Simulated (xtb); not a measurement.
C₅H₇F, SMILES C(=C/C1CC1)/F. All values are semi-empirical tight-binding results from xtb (GFN2-xTB unless named), good for trends rather than for accurate numbers. Geometry optimised at GFN2-xTB. The structure was generated by enumeration; whether it is a known compound was not checked. The values are those of a single conformer.

Computed properties:
The point group as xtb finds it is Cs and the orbital gap is 4.75 eV. The dipole moment is 2.20 D. The zero-point energy comes out as 65.9 kcal/mol. The G − E(el) at 298.15 K (modified RRHO) comes out as 47.1 kcal/mol and the static polarisability (D4 model) is 57.9 bohr³. The solvation energy, GFN2-xTB/ALPB(water) is -2.0 kcal/mol and the solvation energy, GFN2-xTB/ALPB(ch2cl2) is -4.8 kcal/mol.

Question: Give the IR lines (harmonic; lines under 4 % of the strongest left out, lines within 3 cm⁻¹ merged). (The exact figures need the calculation; the answer reports its results.)

Answer: ν (cm⁻¹): 248 (w), 642 (w), 773 (w), 954 (w), 1005 (vs), 1027 (m), 1071 (w), 1154 (m), 1226 (w), 1286 (m), 1386 (m), 1715 (m), 3065 (w), 3092 (m), 3097 (m), 3116 (s) (against the strongest line: vs over 80 %, s over 45 %, m over 15 %, w over 4 %, vw less)
